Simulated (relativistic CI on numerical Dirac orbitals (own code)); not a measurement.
**Fl94+: q coefficients and field-shift factors**

Computed by Dirac-Coulomb-Breit CI, KLI orbitals optimised for each configuration, derivatives by finite differences, unscaled Slater integrals, QED left out (own radial code, finite nucleus).

Configurations in the expansion (outside the closed core [Ne]): 3s²3p⁶3d², 3s²3p⁵3d³, 3s²3p⁴3d⁴, 3s3p⁶3d³, 3s3p⁵3d⁴, 3s²3p⁶3d4s, 3s²3p⁶3d4p, 3s²3p⁶4s². Levels of other configurations are missing.

With x = (α/α₀)² − 1 an excitation energy changes as ω = ω₀ + qx; K = 2q/ω₀ is the relative enhancement. Terms are leading LS components, so labels can repeat. The field-shift factor is F = δν/δ⟨r²⟩ for the transition from the lowest level.

Lowest level 3s²3p⁶3d² ³F2.

```
         Level  ω₀ (cm⁻¹)   q (cm⁻¹)  F (GHz/fm²)
 3s²3p⁶3d² ³P0     364135      64460         29.2
3s²3p⁵3d³ ³D°2    4058764     546900         1090
3s²3p⁵3d³ ³P°1    4173352     577200         1100
3s²3p⁵3d³ ³F°3    4186396     528600         1100
3s²3p⁵3d³ ³P°0    4200639     583600         1080
 3s²3p⁶3d² ³F3    4463101   4.75e+06         1450
 3s²3p⁶3d² ³P2    4608900  4.759e+06         1450
 3s²3p⁶3d² ¹G4    4646353  4.727e+06         1460
 3s²3p⁶3d² ³P1    4702699  4.799e+06         1460
 3s²3p⁴3d⁴ ³P2    8232903   1.12e+06         2300
3s²3p⁵3d³ ⁵F°3    8373252  5.266e+06         2550
3s²3p⁵3d³ ⁵G°4    8442525  5.242e+06         2570
3s²3p⁵3d³ ³P°2    8475041  5.272e+06         2540
3s²3p⁵3d³ ³H°6    8506528  5.158e+06         2580
 3s²3p⁴3d⁴ ³P0    8532469  1.157e+06         2340
3s²3p⁵3d³ ³G°5    8533069  5.195e+06         2580
3s²3p⁵3d³ ⁵D°2    8539998  5.284e+06         2550
3s²3p⁵3d³ ⁵D°1    8546115  5.292e+06         2510
3s²3p⁵3d³ ³H°4    8565101  5.228e+06         2530
3s²3p⁵3d³ ³G°3    8567638  5.251e+06         2540
3s²3p⁵3d³ ⁵D°0    8578685  5.287e+06         2520
3s²3p⁵3d³ ³G°4    8651276  5.231e+06         2550
3s²3p⁵3d³ ³D°2    8694219  5.274e+06         2540
```

At this charge energies of transitions that change n are usually good to better than 1 %, and those within a shell (Δn = 0) to a few per cent.

**Question.** Which transition from the lowest level has the largest |K|?

**Answer.** 3s²3p⁶3d² ³F3 at 4463101 cm⁻¹, K = 2.13.
